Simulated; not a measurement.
Reactions of C₂H₃AlTe, SMILES `[TeH][C]1=[CH][AlH]1`.

Isolated molecules relaxed with PBE0-D4/def2-TZVP; ΔE leaves out vibrations. CCSD(T)/CBS adds triple-zeta CCSD(T) − MP2 to the extrapolated MP2 energy (def2 sets, frozen cores). This one scheme is used for every species, atoms too. Open shells (•) are unrestricted, without spin–orbit coupling. Spin–orbit coupling would lower the free atoms: a little for Al, C; strongly for Te. Elements past krypton have def2 core potentials. For Br, Te outer-core shells are correlated without core-valence functions, so the limit isn't a true one: a few kJ/mol of doubt a bond, and 10 to 20 or more in all where bonds break to atoms. Scalar relativity is left out up to krypton. One conformer a species, not always the lowest.

```csv
reaction,CCSD(T)/CBS(def2) (kJ/mol)
`[TeH][C]1=[CH][AlH]1` → Al• + 2 C• + 3 H• + Te•,2267
`[TeH][C]1=[CH][AlH]1` + `C[CH2][AlH][Br]` → `C[CH2][AlH][TeH]` + `Br[C]1=[CH][AlH]1`,?
`[TeH][C]1=[CH][AlH]1` + HBr → `Br[C]1=[CH][AlH]1` + H₂Te,28
`[TeH][C]1=[CH][AlH]1` + H–F → `F[C]1=[CH][AlH]1` + H₂Te,66
`[TeH][C]1=[CH][AlH]1` + `F[SiH2][SiH3]` → `[SiH3][SiH2][TeH]` + `F[C]1=[CH][AlH]1`,117
```

(1) Fill in the missing values. (Best estimate.)

Largest T1 diagnostic: 0.018, for Al•.

Results:

(1) The calculation gave: `[TeH][C]1=[CH][AlH]1` + `C[CH2][AlH][Br]` → `C[CH2][AlH][TeH]` + `Br[C]1=[CH][AlH]1`: +70.2 kJ/mol.

Wall times of runs on species here (2 to 11 atoms): PBE0-D4/def2-TZVP relaxation (10 runs), 0.76 to 83 s each; PBE0-D4/def2-TZVP vibrational analysis (9 runs), 1.2 s to 3.1 min each. They ran on 2 to 4 threads of various AMD EPYC and Arm Neoverse processors (where recorded). Some hosts were shared, so the times are rough. The program was a development build.
